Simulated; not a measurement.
The gradient vanishes at this geometry of BeI2.

```xyz
3

Be     0.0000     0.0000    -0.0001
I      2.1695     0.0000     0.0000
I     -2.1695     0.0000     0.0000
```
Charge 0, spin multiplicity 1.

Problem. Minimum or saddle, according to PBE-D3(BJ)/def2-TZVP with def2 ECPs, restricted as run?

Solution. Minimum. Modes (cm⁻¹): 165, 171, 171, 867. The finite-difference Hessian keeps the D3 coordination weights fixed.
